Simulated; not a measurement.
All-electron atom: Rn II in [Hg] 6p5. Calculated with a radial shooting solver on a logarithmic mesh with Libxc functionals: non-relativistic Kohn-Sham, PBE, spin-polarised, spherical densities, point nucleus; open shells are filled with parallel spins first (spin-orbit coupling, left out, can overturn this in heavy ions); relativity is left out, which matters for an element this heavy.

Radial electron density D(r) = 4 pi r^2 rho(r):

r (bohr),D(r) (e/bohr),spin D(r)
0.0009224,4.178,-0.00000378
0.00124,7.150,-0.00000619
0.001681,12.18,-0.00000960
0.002278,20.18,-0.0000129
0.003062,31.89,-0.0000110
0.00415,48.61,0.0000130
0.005625,69.45,0.000109
0.007562,90.52,0.000395
0.01025,106.7,0.00117
0.01389,111.1,0.00296
0.01867,105.3,0.00629
0.02531,104.0,0.0111
0.0343,123.9,0.0145
0.04612,152.1,0.0107
0.0625,153.6,0.000451
0.08471,133.7,0.00259
0.1139,142.3,0.0235
0.1543,145.5,0.0178
0.2092,102.4,-0.000131
0.2812,98.84,0.0451
0.3811,101.1,0.0263
0.5166,52.42,0.0181
0.7001,30.82,0.130
0.9412,25.77,0.0268
1.276,12.36,0.0710
1.729,6.038,0.473
2.324,3.933,0.555
3.15,1.526,0.245
4.269,0.2705,0.0425
5.74,0.02063,0.00286
7.779,0.0004335,0.0000429

D(r) has 4 maxima, at r = 0.0131, 0.0541, 0.137, 0.335 bohr, and minima at 0.0226, 0.0910, 0.244 bohr, inside which lie 1.92, 11.42, 30.61 electrons.

The run behind this needed 0.26 s of wall time on one thread (processor not recorded).
